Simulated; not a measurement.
The numbers below are computed, except where a source is named.
All-electron atom: No XL in [Kr] 4d10 4f14 5s2 5p1 (the NIST ground configuration).

Code: a radial shooting solver on a logarithmic mesh with Libxc functionals. Model: Dirac Kohn-Sham, PBE, spin-unpolarised, spherical densities, finite nucleus; open shells fill j = l - 1/2 first; Fermi nuclear charge, rms radius 5.9 fm (estimated from 0.836 A^(1/3) + 0.57 fm).

Energy parts (eV):
total: -979417.28
kinetic: 1284904.73
electron-nucleus: -2517909.10
Hartree: 267950.31
exchange-correlation: -14363.23

Orbitals (lengths in bohr, moments of r in powers of bohr; r(90%) holds 90 % of the orbital's charge):
orbital  occ.  eigenvalue (eV)  r(90%)  small-component weight
1s1/2       2        -150846.2  0.0218                1.63e-01
2s1/2       2        -30438.75  0.0764                3.93e-02
2p1/2       2        -29557.21  0.0654                3.96e-02
2p3/2       4        -23066.01  0.0809                3.18e-02
3s1/2       2        -8899.400   0.185                1.37e-02
3p1/2       2        -8485.224   0.177                1.37e-02
3p3/2       4        -6943.211   0.206                1.14e-02
3d3/2       4        -6294.560   0.183                1.13e-02
3d5/2       6        -6002.194   0.191                1.08e-02
4s1/2       2        -3315.586   0.383                5.28e-03
4p1/2       2        -3120.290   0.382                5.19e-03
4p3/2       4        -2686.698   0.433                4.34e-03
4d3/2       4        -2379.620   0.431                4.13e-03
4d5/2       6        -2302.031   0.445                3.94e-03
4f5/2       6        -1900.429   0.427                3.62e-03
4f7/2       8        -1877.892   0.433                3.54e-03
5s1/2       2        -1638.192   0.702                2.24e-03
5p1/2       1        -1550.205   0.715                2.17e-03
5p3/2       0        -1402.341   0.786                1.92e-03
5d3/2       0        -1265.721   0.813                1.79e-03
5d5/2       0        -1238.772   0.831                1.73e-03
6s1/2       0        -988.8521    1.12                1.25e-03

The highest occupied level is 5p1/2 at -1550.2 eV. For comparison, the ionisation energy in NIST's Atomic Spectra Database is 1550 eV (theoretical). In exact Kohn-Sham theory the highest level is minus the ionisation energy, but local and semilocal functionals leave it too shallow, through self-interaction and a potential that decays too fast; potentials with the right tail come closer. The electron density at the nucleus is 1.45e+07 e/bohr^3.

Beside tabulated values, note that spin-unpolarised runs miss the spin-polarisation part of the exchange energy of open shells.

Timing: the run behind this took 0.18 s on one thread (processor not recorded).
